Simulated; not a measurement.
**Question.** Predict a relaxed structure of Ru(C5H4Me)(CO)2(CHO) (C₉H₈O₃Ru), charge 0, singlet, at PBE-D4/def2-SVP.

**Answer.** 
```tsv
atom	x (Å)	y (Å)	z (Å)
Ru1	-0.4978	0.7121	0.1850
C2	0.6880	-1.3017	0.0723
C3	1.7140	-1.7790	1.0564
C4	-0.7036	-1.6211	0.0684
C5	-1.3035	-1.0101	-1.0962
C6	-0.2720	-0.3506	-1.8349
C7	0.9507	-0.4939	-1.1043
H8	2.5168	-1.0314	1.2038
H9	2.1914	-2.7106	0.6856
H10	1.2608	-2.0012	2.0412
H11	-1.2262	-2.2165	0.8271
H12	-2.3588	-1.0808	-1.3874
H13	-0.3973	0.2171	-2.7642
H14	1.9279	-0.0972	-1.4048
C15	0.5306	1.5105	1.5191
O16	1.1987	1.9584	2.3625
C17	-2.0798	1.2195	1.0197
O18	-3.0833	1.4921	1.5488
C19	-0.3792	2.5192	-0.8078
O20	0.3985	2.7179	-1.7168
H21	-1.0759	3.3473	-0.4738
```
The metal has 8 neighbours: C 2.34 Å, C 2.35 Å, C 2.29 Å, C 2.29 Å, C 2.28 Å, C 1.86 Å, C 1.86 Å, C 2.07 Å. This is one stationary point.

In the def2 sets Ru takes a core potential; there is no spin–orbit coupling. The relaxation made no stability test and no search for a lower SCF solution.

Run time: the PBE-D4/def2-SVP relaxation behind this (21 atoms in its input) took 59 s (wall time) on 4 threads of Arm Neoverse V1. The command was `dft run in.yaml --threads 4 --pin off --events-out ev --progress --plain --max-ram 6963MiB`. The host was shared, so the time is rough. The program was a development build.
